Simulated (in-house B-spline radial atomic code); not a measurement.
Binding energies in Bh V (Bh4+)

NIST's tabulated ground configuration is [Rn] 5f14 6d3; each binding energy is the energy of the ion with one electron taken from that subshell, relaxed, less that of the parent. Method: Dirac-Hartree-Fock, average of configuration, Fermi nucleus of rms radius 5.97332 fm. Calculated with an all-electron radial atomic-structure program (B-spline basis). Energies include first-order Breit, QED and recoil terms.

```tsv
subshell	X-ray name	binding energy (eV)	-ε (eV)	relaxation (eV)
1s	K	168887	170282.9	122.8
2s	L1	33828.8	34096.4	73.1
2p1/2	L2	32783.7	33065.5	80.5
3s	M1	9058.7	9144.1	42.7
3p1/2	M2	8574.7	8663.1	44.8
3p3/2	M3	6579.2	6638.8	39.1
4s	N1	2588.2	2621.1	21.5
4p3/2	N3	1796.2	1819.7	18.9
4f5/2	N6	876.2	896.6	20.3
4f7/2	N7	849.5	869.0	19.9
5s	O1	682.2	694.7	9.4
5p1/2	O2	581.8	593.7	9.2
5p3/2	O3	430	438.3	7.4
6s	P1	151.7	154.6	2.2
6p1/2	P2	116.1	118.5	1.9
5f5/2	-	87.98	92.33	4.54
6p3/2	P3	86.34	87.63	1.16
5f7/2	-	83.98	88.03	4.31
6d	-	46.84	47.31	0.48
```

Relaxation = -ε minus the binding energy without Breit, QED and recoil terms.

Emission lines follow as differences of binding energies, with λ = 12398.42 eV·Å / E:

```
 line       holes  energy (eV)  wavelength (Å)
 K-L2  1s → 2p1/2     136103.3        0.091096
 K-M3  1s → 3p3/2     162307.8        0.076388
L1-M3  2s → 3p3/2      27249.6         0.45499
```

Q: What does it cost to remove two 5f7/2 electrons?

A: 188.87 eV, which is 20.91 eV more than the two single binding energies together.

Q: What does it cost to remove both a 4p3/2 and a 6d electron?

A: 1857.8 eV, which is 14.79 eV more than the two single binding energies together.

Q: What does it cost to remove both a 5f7/2 and a 6d electron?

A: 145.31 eV, which is 14.5 eV more than the two single binding energies together.

Cost: 41 timed runs behind this took 1.2 to 1.7 s of wall time each (median 1.3 s), on one thread (processor not recorded).
